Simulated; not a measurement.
`[SiH3]C1[SiH2]N[SiH2]1`. Charge 0, multiplicity 1. Geometry: relaxed with PBE0-D4/def2-TZVP.

```xyz
14

Si   -0.061   -0.693    1.882
C    -0.248   -0.728    0.033
Si    1.233   -0.107   -0.956
N     0.278    1.222   -1.518
Si   -1.179    0.726   -0.727
H     0.441    0.644    2.302
H     0.908   -1.722    2.351
H    -1.360   -0.940    2.566
H    -0.616   -1.704   -0.293
H     1.706   -1.043   -2.013
H     2.420    0.282   -0.143
H     0.495    2.012   -2.097
H    -1.722    1.711    0.250
H    -2.296    0.338   -1.634
```

(1) What is the dipole moment at B3LYP/def2-TZVPP? (Best estimate.)

(2) And with PBE, r2SCAN, ωB97M-V? (Estimate.)

(3) Give the Mulliken charges with B3LYP, PBE, ωB97M-V in def2-TZVPP. (An estimate is asked.)

Results:

(1) Computed: 1.28 D, with components (0.02, 0.40, -1.22) D in this frame, pointing from negative to positive charge.

(2) The program gave: PBE 1.30 D, r2SCAN 1.32 D, ωB97M-V 1.32 D.

(3) The program gave:
| atom | B3LYP | PBE | ωB97M-V |
| --- | --- | --- | --- |
| Si1 | 0.24 | 0.17 | 0.17 |
| C2 | -0.32 | -0.22 | -0.44 |
| Si3 | 0.41 | 0.32 | 0.35 |
| N4 | -0.40 | -0.33 | -0.38 |
| Si5 | 0.41 | 0.32 | 0.35 |
| H6 | -0.06 | -0.05 | -0.02 |
| H7 | -0.07 | -0.06 | -0.03 |
| H8 | -0.07 | -0.06 | -0.03 |
| H9 | 0.10 | 0.10 | 0.13 |
| H10 | -0.09 | -0.08 | -0.05 |
| H11 | -0.08 | -0.07 | -0.04 |
| H12 | 0.11 | 0.12 | 0.08 |
| H13 | -0.08 | -0.07 | -0.04 |
| H14 | -0.09 | -0.08 | -0.05 |

B3LYP here is the variant with VWN-RPA as its local correlation; programs differ in this.

Wall-clock times of runs on this molecule (14 atoms): PBE0-D4/def2-TZVPP single point, 6 s; wB97M-V/def2-TZVPP single point, 22 s; PBE0-D4/def2-TZVP relaxation, 46 s. They ran on 4 threads of Arm Neoverse V1. The hosts were shared, so the times are rough. The program was a development build.
